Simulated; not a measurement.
Results of a calculation; reference values are marked as such.
Species: Rb XI. Configuration: [He] 2s2 2p5 3s2 3p6 3d10 (not the ground configuration).

Level of theory: non-relativistic Kohn-Sham, PBE, spin-polarised, spherical densities, point nucleus; open shells are filled with parallel spins first (spin-orbit coupling, left out, can overturn this in heavy ions); relativity is left out, which matters for an element this heavy (a radial shooting solver on a logarithmic mesh with Libxc functionals).

Energy parts (eV):
part                       energy
total                  -77368.449
kinetic                 77332.979
electron-nucleus      -179120.990
Hartree                 26890.090
exchange-correlation    -2470.528

Orbitals (lengths in bohr, moments of r in powers of bohr; <r^-3> diverges for s and p1/2; r(90%) holds 90 % of the orbital's charge):
orbital	occ.	eigenvalue (eV)	<r^-3>	<r^2>	r(90%)
1s up	1	-15060.31	-	0.002280	0.0734
1s down	1	-15054.43	-	0.002278	0.0734
2s up	1	-2200.314	-	0.03831	0.278
2s down	1	-2191.616	-	0.03843	0.278
2p up	3	-2033.477	1560	0.02925	0.252
2p down	2	-2022.582	1555	0.02937	0.252
3s up	1	-486.7564	-	0.2943	0.749
3s down	1	-485.8698	-	0.2951	0.750
3p up	3	-423.0377	247.4	0.2944	0.761
3p down	3	-422.0250	246.8	0.2956	0.762
3d up	5	-306.8705	36.33	0.2807	0.774
3d down	5	-305.8200	35.87	0.2828	0.777

The highest occupied level is 3d down at -305.82 eV. Spin moment in Bohr magnetons: 1. The density falls to 0.001 e/bohr^3 at r = 1.62 bohr. The electron density at the nucleus is 3.513e+04 e/bohr^3. Virial ratio -V/T = 2.00046. Summed over all electrons, <r^2> = 5.404 bohr^2, which gives a Langevin (diamagnetic) susceptibility term of -4.28 x 10^-6 cm^3/mol. The spin density at the nucleus is -0.932 e/bohr^3 (1s -8.320, 2s 6.644, 3s 0.744).

Time and hardware: the calculation behind this took 0.16 s of wall time on one thread (processor not recorded).
